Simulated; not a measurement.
Two isomers of CH8AlB2N: A = `BC[N](B)[AlH2]`, B = `B[CH]([AlH2])BN`.

Isolated molecules relaxed with PBE0-D4/def2-TZVP; ΔE leaves out vibrations. CCSD(T)/CBS adds triple-zeta CCSD(T) − MP2 to the extrapolated MP2 energy (def2 sets, frozen cores). Functionals use def2-TZVPP. B3LYP here is the variant with VWN-RPA as its local correlation; programs differ in this. Each species was taken in one conformer, which may not be the lowest.

(1) Which is lower in electronic energy at CCSD(T)/CBS, and by how much? (Best estimate.)

(2) Give E(B) − E(A) in kcal/mol with B3LYP-D4, B3LYP, PBE-D4, HF/def2-TZVPP, MP2/def2-TZVPP, ωB97M-V, CCSD(T)/def2-TZVPP. (Estimate.)

Largest T1 diagnostic: 0.013.

Answers

(1) Computed: B, by 17.6 kcal/mol.

(2) Computed: B3LYP-D4 -15.7, B3LYP -15.8, PBE-D4 -22.0, HF/def2-TZVPP -8.9, MP2/def2-TZVPP -18.0, ωB97M-V -18.5, CCSD(T)/def2-TZVPP -17.0. None reverses the order clearly.

In def2-TZVPP, CCSD(T) changes the Hartree–Fock value by −8.1 kcal/mol (the triples alone add −1.3 kcal/mol) and MP2 changes it by −9.1 kcal/mol. From PBE to PBE0 (25 % exact exchange), in def2-TZVPP and without D4, E(B) − E(A) moves by +0.8 kcal/mol.

Wall-clock times of runs on species here (13 atoms): PBE-D4/def2-TZVPP single point (2 runs), 2.8 to 4.5 s each; CCSD(T)/def2-TZVPP single point (2 runs), 2.5 to 3.6 min each. They ran on 4 threads of AMD EPYC 7R43 or Arm Neoverse V2. The hosts were shared, and the program was a development build.
